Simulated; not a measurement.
The numbers below are computed, except where a source is named.
Isoelectronic series with 15 electrons, each ion in its NIST ground configuration. Code: a radial shooting solver on a logarithmic mesh with Libxc functionals. Model: Dirac Kohn-Sham, BLYP, spin-unpolarised, spherical densities, point nucleus; open shells fill j = l - 1/2 first. Total energies (hartree) and orbital eigenvalues (hartree) (* marks an orbital that is empty in some or all of the ions):

Pr44+: configuration [Ne] 3s2 3p3; E (hartree) -7451.7912; 3d3/2* -121.1433; 3p3/2 -127.4753; 3p1/2 -132.0884; 3s1/2 -136.5610
Pm46+: configuration [Ne] 3s2 3p3; E (hartree) -8018.7695; 3d3/2* -131.9444; 3p3/2 -138.5526; 3p1/2 -143.9446; 3s1/2 -148.6445
Eu48+: configuration [Ne] 3s2 3p3; E (hartree) -8609.7344; 3d3/2* -143.2170; 3p3/2 -150.1035; 3p1/2 -156.3755; 3s1/2 -161.3081
Tb50+: configuration [Ne] 3s2 3p3; E (hartree) -9225.2079; 3d3/2* -154.9635; 3p3/2 -162.1302; 3p1/2 -169.3933; 3s1/2 -174.5648
Ho52+: configuration [Ne] 3s2 3p3; E (hartree) -9865.7520; 3d3/2* -167.1864; 3p3/2 -174.6354; 3p1/2 -183.0117; 3s1/2 -188.4284
Tm54+: configuration [Ne] 3s2 3p3; E (hartree) -10531.9722; 3d3/2* -179.8882; 3p3/2 -187.6217; 3p1/2 -197.2451; 3s1/2 -202.9138
Lu56+: configuration [Ne] 3s2 3p3; E (hartree) -11224.5215; 3d3/2* -193.0716; 3p3/2 -201.0919; 3p1/2 -212.1092; 3s1/2 -218.0373
Ta58+: configuration [Ne] 3s2 3p3; E (hartree) -11944.1057; 3d3/2* -206.7395; 3p3/2 -215.0489; 3p1/2 -227.6208; 3s1/2 -233.8163
Re60+: configuration [Ne] 3s2 3p3; E (hartree) -12691.4880; 3d3/2* -220.8947; 3p3/2 -229.4956; 3p1/2 -243.7982; 3s1/2 -250.2696
Ir62+: configuration [Ne] 3s2 3p3; E (hartree) -13467.4961; 3d3/2* -235.5402; 3p3/2 -244.4353; 3p1/2 -260.6613; 3s1/2 -267.4178
Au64+: configuration [Ne] 3s2 3p3; E (hartree) -14273.0284; 3d3/2* -250.6793; 3p3/2 -259.8711; 3p1/2 -278.2314; 3s1/2 -285.2828
Tl66+: configuration [Ne] 3s2 3p3; E (hartree) -15109.0631; 3d3/2* -266.3151; 3p3/2 -275.8063; 3p1/2 -296.5318; 3s1/2 -303.8890
Bi68+: configuration [Ne] 3s2 3p3; E (hartree) -15976.6672; 3d3/2* -282.4511; 3p3/2 -292.2443; 3p1/2 -315.5879; 3s1/2 -323.2624
At70+: configuration [Ne] 3s2 3p3; E (hartree) -16877.0078; 3d3/2* -299.0907; 3p3/2 -309.1888; 3p1/2 -335.4273; 3s1/2 -343.4318
Fr72+: configuration [Ne] 3s2 3p3; E (hartree) -17811.3653; 3d3/2* -316.2374; 3p3/2 -326.6432; 3p1/2 -356.0804; 3s1/2 -364.4285
Ac74+: configuration [Ne] 3s2 3p3; E (hartree) -18781.1486; 3d3/2* -333.8951; 3p3/2 -344.6115; 3p1/2 -377.5804; 3s1/2 -386.2870
Pa76+: configuration [Ne] 3s2 3p3; E (hartree) -19787.9138; 3d3/2* -352.0673; 3p3/2 -363.0974; 3p1/2 -399.9638; 3s1/2 -409.0452
Np78+: configuration [Ne] 3s2 3p3; E (hartree) -20833.3858; 3d3/2* -370.7582; 3p3/2 -382.1048; 3p1/2 -423.2710; 3s1/2 -432.7452
Am80+: configuration [Ne] 3s2 3p3; E (hartree) -21919.4849; 3d3/2* -389.9716; 3p3/2 -401.6377; 3p1/2 -447.5469; 3s1/2 -457.4334
Bk82+: configuration [Ne] 3s2 3p3; E (hartree) -23048.3590; 3d3/2* -409.7116; 3p3/2 -421.7002; 3p1/2 -472.8412; 3s1/2 -483.1619
Es84+: configuration [Ne] 3s2 3p3; E (hartree) -24222.4226; 3d3/2* -429.9823; 3p3/2 -442.2965; 3p1/2 -499.2099; 3s1/2 -509.9887

Run times: 21 timed runs behind this took 0.07 s of wall time each, on one thread (processor not recorded).
